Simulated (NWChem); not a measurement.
```tsv
	SMILES	formula	geometry optimised at
A	S[Se]Br	HSeSBr	PBE0/def2-SVP
B	[NH3]->[AuH]	AuNH4	PBE0/def2-SVP
C	[InH]([OH])[Cl]	InH2OCl	PBE0/def2-SVP
D	[O+]#[C-]->[CuH]	CHCuO	PBE0/def2-SVP
```

**Question.** Rank by dipole moment, lowest first, as NWChem gives it at HCTH/407/def2-SVP; def2 core potentials past Kr. Flexible species stand in one conformer each, which need not be the lowest.

**Answer.** A (1.62 D), D (3.14 D), C (3.61 D), B (5.95 D)
